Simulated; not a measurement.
The numbers below are computed, except where a source is named.
Species: Pa IV. Configuration: [Hg] 5f2 6p5.75 6d0.25 (fractional occupations, a model configuration).

Code: a radial shooting solver on a logarithmic mesh with Libxc functionals. Model: Dirac Kohn-Sham, LDA (Slater exchange, Perdew-Wang correlation), spin-unpolarised, spherical densities, point nucleus; open shells are shared between the two j in proportion to 2j + 1.

Energy parts (eV):
total: -742507.52
kinetic: 905587.49
electron-nucleus: -1911331.30
Hartree: 275605.87
exchange-correlation: -12369.58

Orbitals (lengths in bohr, moments of r in powers of bohr; r(max) is where P^2 peaks):
| orbital | occ. | eigenvalue (eV) | <1/r> | <r^4> | r(max) | <r> | small-component weight |
|---|---|---|---|---|---|---|---|
| 1s1/2 | 2 | -112733.4 | 120.6 | 2.075e-07 | 0.008278 | 0.01387 | 1.24e-01 |
| 2s1/2 | 2 | -20985.98 | 30.39 | 0.00002833 | 0.04936 | 0.05747 | 2.92e-02 |
| 2p1/2 | 2 | -20230.59 | 30.28 | 0.00001627 | 0.03532 | 0.04661 | 2.93e-02 |
| 2p3/2 | 4 | -16606.74 | 22.50 | 0.00003019 | 0.04414 | 0.05671 | 2.49e-02 |
| 3s1/2 | 2 | -5293.388 | 11.06 | 0.001010 | 0.1393 | 0.1496 | 1.00e-02 |
| 3p1/2 | 2 | -4950.350 | 10.96 | 0.0008583 | 0.1290 | 0.1407 | 9.96e-03 |
| 3p3/2 | 4 | -4117.926 | 8.898 | 0.001347 | 0.1466 | 0.1589 | 8.66e-03 |
| 3d3/2 | 4 | -3572.288 | 8.804 | 0.0008553 | 0.1127 | 0.1370 | 8.55e-03 |
| 3d5/2 | 6 | -3402.386 | 8.385 | 0.0009737 | 0.1174 | 0.1424 | 8.23e-03 |
| 4s1/2 | 2 | -1354.603 | 4.738 | 0.02067 | 0.3102 | 0.3258 | 3.62e-03 |
| 4p1/2 | 2 | -1200.802 | 4.626 | 0.02112 | 0.3062 | 0.3243 | 3.52e-03 |
| 4p3/2 | 4 | -984.7551 | 3.913 | 0.03194 | 0.3406 | 0.3608 | 3.01e-03 |
| 4d3/2 | 4 | -739.0615 | 3.734 | 0.03379 | 0.3285 | 0.3580 | 2.80e-03 |
| 4d5/2 | 6 | -699.2237 | 3.586 | 0.03791 | 0.3384 | 0.3690 | 2.68e-03 |
| 4f5/2 | 6 | -376.2886 | 3.315 | 0.04151 | 0.2884 | 0.3597 | 2.34e-03 |
| 4f7/2 | 8 | -366.0177 | 3.260 | 0.04392 | 0.2927 | 0.3652 | 2.29e-03 |
| 5s1/2 | 2 | -316.3698 | 2.095 | 0.3807 | 0.6467 | 0.6822 | 1.15e-03 |
| 5p1/2 | 2 | -257.1609 | 1.982 | 0.4618 | 0.6664 | 0.7110 | 1.06e-03 |
| 5p3/2 | 4 | -206.5431 | 1.718 | 0.7072 | 0.7389 | 0.7910 | 8.85e-04 |
| 5d3/2 | 4 | -120.1037 | 1.493 | 1.236 | 0.8027 | 0.8913 | 6.94e-04 |
| 5d5/2 | 6 | -112.6533 | 1.438 | 1.405 | 0.8269 | 0.9200 | 6.56e-04 |
| 5f5/2 | 0.857143 | -25.3118 | 0.9036 | 13.46 | 1.099 | 1.465 | 2.80e-04 |
| 5f7/2 | 1.14286 | -24.5481 | 0.8824 | 14.82 | 1.120 | 1.499 | 2.68e-04 |
| 6s1/2 | 2 | -68.4349 | 0.8862 | 8.994 | 1.382 | 1.501 | 2.81e-04 |
| 6p1/2 | 1.91667 | -51.2799 | 0.7876 | 14.20 | 1.508 | 1.670 | 2.27e-04 |
| 6p3/2 | 3.83333 | -42.6804 | 0.6847 | 22.81 | 1.697 | 1.882 | 1.80e-04 |
| 6d3/2 | 0.1 | -22.8398 | 0.4986 | 79.59 | 2.211 | 2.536 | 9.71e-05 |
| 6d5/2 | 0.15 | -22.0437 | 0.4821 | 89.58 | 2.286 | 2.615 | 9.16e-05 |

The highest occupied level is 6d5/2 at -22.044 eV. The density falls to 0.001 e/bohr^3 at r = 3.71 bohr.

The calculation behind this took 0.27 s of wall time on one thread (processor not recorded).
